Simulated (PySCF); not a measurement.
Isomers of C7H9Cl3Hf (singlet state), from PBE0-D3(BJ)/def2-SVP geometry optimisation, gas phase, def2 core potentials past Kr (PySCF). One conformer each, no zero-point energy, no frequencies.

Problem. Which is lower in electronic energy at this level?
A. Hf(1,3-C5H3Me2)Cl3 (`C[c]12->[Hf+]345([Cl])([Cl])([Cl])<-[cH]1[cH]->3[c-]->4(C)[cH]->52`): A = 614.6, B = 609.1, C = 491.9 MHz, dipole 4.65 D
B. Hf(C5H4Et)Cl3, `CC[c-]12->[Hf+]345([Cl])([Cl])([Cl])<-[cH]([cH]->3[cH]->41)[cH]->52`: A = 770.8, B = 448.7, C = 431.7 MHz, dipole 4.49 D

Solution. A. That is Hf(1,3-C5H3Me2)Cl3 (`C[c]12->[Hf+]345([Cl])([Cl])([Cl])<-[cH]1[cH]->3[c-]->4(C)[cH]->52`), 4.7 kcal/mol below the other.

```
                                                             SMILES  mapped SMILES       E (Eh)  relative (kcal/mol)  relative (kJ/mol)  dipole (D)
 C[c]12->[Hf+]345([Cl])([Cl])([Cl])<-[cH]1[cH]->3[c-]->4(C)[cH]->52              –  -1699.69105                  0.0                0.0        4.65
CC[c-]12->[Hf+]345([Cl])([Cl])([Cl])<-[cH]([cH]->3[cH]->41)[cH]->52              –  -1699.68357                  4.7               19.6        4.49
```

Timing: of two timed runs behind this (PBE0-D3(BJ)/def2-SVP geometry optimisation; inputs of 20 atoms), the shorter took 11 min of wall time and the longer 19 min, on one thread of AMD EPYC. The hosts were shared with other jobs.
